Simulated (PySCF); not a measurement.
palladium atom (Pd), singlet (core potentials on Pd).

The PySCF input:
```python
from pyscf import gto, scf, dft, tdscf

mol = gto.M(
    atom='''
Pd    0.00000000    0.00000000    0.00000000
''',
    basis='def2-svpd',
    ecp={'Pd': 'def2-svpd'},
    verbose=4,
)

mf = dft.RKS(mol)
mf.xc = 'b3lyp'
mf.kernel()
td = mf.TDDFT()
td.nstates = 5
td.kernel()
td.analyze(verbose=3)
```

Q: What does this run give for the dipole moment, number of basis functions, HOMO-LUMO gap, total energy, excitation energies found, HOMO energy?

A: 
```yaml
dipole_moment: 0.00 D
number_of_basis_functions: 34
HOMO-LUMO gap: 2.40 eV
total_energy: -127.883450 Ha
excitation_energies_found: 0.92, 0.92, 0.92, 0.92, 0.92 eV
HOMO energy: -4.91 eV
```
